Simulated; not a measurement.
Ionisation ladder of nobelium, from No22+ to No43+. Each ion is in the ground configuration listed by NIST, and IE = E(next ion) - E(this ion). All-electron calculation, scalar-relativistic Kohn-Sham, PBEsol, spin-polarised, spherical densities, finite nucleus; open shells are filled with parallel spins first (spin-orbit coupling, left out, can overturn this in heavy ions); Fermi nuclear charge, rms radius 5.9 fm (estimated from 0.836 A^(1/3) + 0.57 fm). Program: a radial shooting solver on a logarithmic mesh with Libxc functionals.

[
 {"species": "No22+", "configuration": "[Hg]", "E (hartree)": "-36368.5614", "IE, Delta-SCF (eV)": "502.32", "<r> HOMO (bohr)": "0.966", "IE, NIST (eV)": "496", "kind": "theory", "error (eV)": "+6.3"},
 {"species": "No23+", "configuration": "[Xe] 4f14 5d10 6s1", "E (hartree)": "-36350.1017", "IE, Delta-SCF (eV)": "526.84", "<r> HOMO (bohr)": "0.958", "IE, NIST (eV)": "520", "kind": "theory", "error (eV)": "+6.8"},
 {"species": "No24+", "configuration": "[Xe] 4f14 5d10", "E (hartree)": "-36330.7406", "IE, Delta-SCF (eV)": "710.45", "<r> HOMO (bohr)": "0.653", "IE, NIST (eV)": "701", "kind": "theory", "error (eV)": "+9.4"},
 {"species": "No25+", "configuration": "[Xe] 4f14 5d9", "E (hartree)": "-36304.6322", "IE, Delta-SCF (eV)": "744.22", "<r> HOMO (bohr)": "0.648", "IE, NIST (eV)": "734", "kind": "theory", "error (eV)": "+10.2"},
 {"species": "No26+", "configuration": "[Xe] 4f14 5d8", "E (hartree)": "-36277.2824", "IE, Delta-SCF (eV)": "778.26", "<r> HOMO (bohr)": "0.643", "IE, NIST (eV)": "768", "kind": "theory", "error (eV)": "+10.3"},
 {"species": "No27+", "configuration": "[Xe] 4f14 5d7", "E (hartree)": "-36248.6819", "IE, Delta-SCF (eV)": "812.51", "<r> HOMO (bohr)": "0.638", "IE, NIST (eV)": "805", "kind": "theory", "error (eV)": "+7.5"},
 {"species": "No28+", "configuration": "[Xe] 4f14 5d6", "E (hartree)": "-36218.8227", "IE, Delta-SCF (eV)": "846.91", "<r> HOMO (bohr)": "0.633", "IE, NIST (eV)": "840", "kind": "theory", "error (eV)": "+6.9"},
 {"species": "No29+", "configuration": "[Xe] 4f14 5d5", "E (hartree)": "-36187.6994", "IE, Delta-SCF (eV)": "890.99", "<r> HOMO (bohr)": "0.628", "IE, NIST (eV)": "875", "kind": "theory", "error (eV)": "+16.0"},
 {"species": "No30+", "configuration": "[Xe] 4f14 5d4", "E (hartree)": "-36154.9560", "IE, Delta-SCF (eV)": "926.82", "<r> HOMO (bohr)": "0.623", "IE, NIST (eV)": "934", "kind": "theory", "error (eV)": "-7.2"},
 {"species": "No31+", "configuration": "[Xe] 4f14 5d3", "E (hartree)": "-36120.8960", "IE, Delta-SCF (eV)": "962.88", "<r> HOMO (bohr)": "0.619", "IE, NIST (eV)": "969", "kind": "theory", "error (eV)": "-6.1"},
 {"species": "No32+", "configuration": "[Xe] 4f14 5d2", "E (hartree)": "-36085.5107", "IE, Delta-SCF (eV)": "999.14", "<r> HOMO (bohr)": "0.614", "IE, NIST (eV)": "1010", "kind": "theory", "error (eV)": "-10.9"},
 {"species": "No33+", "configuration": "[Xe] 4f14 5d1", "E (hartree)": "-36048.7932", "IE, Delta-SCF (eV)": "1035.5", "<r> HOMO (bohr)": "0.610", "IE, NIST (eV)": "1045", "kind": "theory", "error (eV)": "-9.5"},
 {"species": "No34+", "configuration": "[Xe] 4f14", "E (hartree)": "-36010.7389", "IE, Delta-SCF (eV)": "1254.2", "<r> HOMO (bohr)": "0.565", "IE, NIST (eV)": "1220", "kind": "theory", "error (eV)": "+34.2"},
 {"species": "No35+", "configuration": "[Kr] 4d10 4f14 5s2 5p5", "E (hartree)": "-35964.6477", "IE, Delta-SCF (eV)": "1293.2", "<r> HOMO (bohr)": "0.561", "IE, NIST (eV)": "1260", "kind": "theory", "error (eV)": "+33.2"},
 {"species": "No36+", "configuration": "[Kr] 4d10 4f14 5s2 5p4", "E (hartree)": "-35917.1223", "IE, Delta-SCF (eV)": "1332.0", "<r> HOMO (bohr)": "0.558", "IE, NIST (eV)": "1300", "kind": "theory", "error (eV)": "+32.0"},
 {"species": "No37+", "configuration": "[Kr] 4d10 4f14 5s2 5p3", "E (hartree)": "-35868.1725", "IE, Delta-SCF (eV)": "1380.8", "<r> HOMO (bohr)": "0.555", "IE, NIST (eV)": "1350", "kind": "theory", "error (eV)": "+30.8"},
 {"species": "No38+", "configuration": "[Kr] 4d10 4f14 5s2 5p2", "E (hartree)": "-35817.4290", "IE, Delta-SCF (eV)": "1420.8", "<r> HOMO (bohr)": "0.552", "IE, NIST (eV)": "1500", "kind": "theory", "error (eV)": "-79.2"},
 {"species": "No39+", "configuration": "[Kr] 4d10 4f14 5s2 5p1", "E (hartree)": "-35765.2166", "IE, Delta-SCF (eV)": "1460.4", "<r> HOMO (bohr)": "0.549", "IE, NIST (eV)": "1550", "kind": "theory", "error (eV)": "-89.6"},
 {"species": "No40+", "configuration": "[Kr] 4d10 4f14 5s2", "E (hartree)": "-35711.5466", "IE, Delta-SCF (eV)": "1706.5", "<r> HOMO (bohr)": "0.501", "IE, NIST (eV)": "1680", "kind": "theory", "error (eV)": "+26.5"},
 {"species": "No41+", "configuration": "[Kr] 4d10 4f14 5s1", "E (hartree)": "-35648.8334", "IE, Delta-SCF (eV)": "1754.0", "<r> HOMO (bohr)": "0.499", "IE, NIST (eV)": "1730", "kind": "theory", "error (eV)": "+24.0"},
 {"species": "No42+", "configuration": "[Kr] 4d10 4f14", "E (hartree)": "-35584.3740", "IE, Delta-SCF (eV)": "2090.2", "<r> HOMO (bohr)": "0.281", "IE, NIST (eV)": "1920", "kind": "theory", "error (eV)": "+170.2"},
 {"species": "No43+", "configuration": "[Kr] 4d10 4f13", "E (hartree)": "-35507.5587", "IE, Delta-SCF (eV)": "2167.4", "<r> HOMO (bohr)": "0.279", "IE, NIST (eV)": "2010", "kind": "theory", "error (eV)": "+157.4"}
]

Reference values: NIST Atomic Spectra Database (exp. = measured, semi-emp. = semi-empirical, theory = theoretical value adopted there). The ionisation energy per charge of the ion left behind rises most, in proportion, at No24+ ([Xe] 4f14 5d10), from 21.952 to 28.418 eV. Open shells are spherical and high-spin; term and fine-structure splittings are not resolved. Spin-orbit splitting is averaged out at the scalar-relativistic level.

Time and hardware: 23 timed runs behind this needed 0.22 to 0.46 s of wall time each (median 0.28 s), on one thread (processor not recorded).
